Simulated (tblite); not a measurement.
Start geometry of `[O]C/C=C(/F)C=O` [radical] from a force field or distance geometry (Å):
```
atom  x, y, z in Å
O1     1.8498   -0.8600   -1.3509
C2     1.2601   -0.6034   -0.1145
C3     0.5597    0.6489   -0.1901
C4    -0.7432    0.7853   -0.0034
F5    -1.2427    2.0538   -0.1147
C6    -1.6626   -0.2808    0.3255
O7    -1.4245   -1.4766    0.4738
H8     2.1819   -0.3778    0.5528
H9     0.8134   -1.4610    0.3751
H10    1.1303    1.5526   -0.4384
H11   -2.7167    0.0218    0.4588
```

Question: What comes out of this run: tblite 0.8.0, GFN2-xTB geometry optimisation, gas phase?

Answer: 
```
atom  x, y, z in Å
O1     2.1812   -0.8593   -1.1069
C2     1.3274   -0.5513   -0.1961
C3     0.5735    0.7356   -0.3092
C4    -0.7163    0.8477    0.0625
F5    -1.3587    2.0301   -0.0138
C6    -1.5414   -0.2759    0.4426
O7    -1.1176   -1.4137    0.5579
H8     1.6975   -0.6814    0.8539
H9     0.4857   -1.3534   -0.1256
H10    1.0827    1.5730   -0.7669
H11   -2.6086   -0.0488    0.5757
```

The energy falls by 53.5 kJ/mol over 67 L-BFGS steps, the largest force on an atom goes from 4.16 to 0.008 eV/Å, and the atoms move by 0.344 Å rms after alignment. The bond that changes most is O1–C2 (ends: oxygen bonded to C; carbon bonded to C, O and 2 H), which shortens by 0.108 Å. Bonds longer at the end by more than 0.005 Å: 3 of 10; shorter: 6. Among the angles that change most is C3–C2–H9, from 120.8° to 103.5°. Among the dihedrals that turn most is H8–C2–C3–H10, from 49° to 102°. Rotational constants go from 3641, 2082, 1404 to 4149, 1954, 1363 MHz. The orientation of the end geometry is arbitrary; only internal coordinates are fixed.

On one thread of an Arm Neoverse V1, on a shared host, this took 0.27 s wall.

GFN2-xTB frequencies show an imaginary mode (49i cm⁻¹), so the point is no minimum at that level. 3 starts were optimised and ended at 0.00, 7.69 and 8.80 kcal/mol (GFN2-xTB); the lowest of these is shown.

One conformer stands for the species.

The numbers are calculated, not measured.
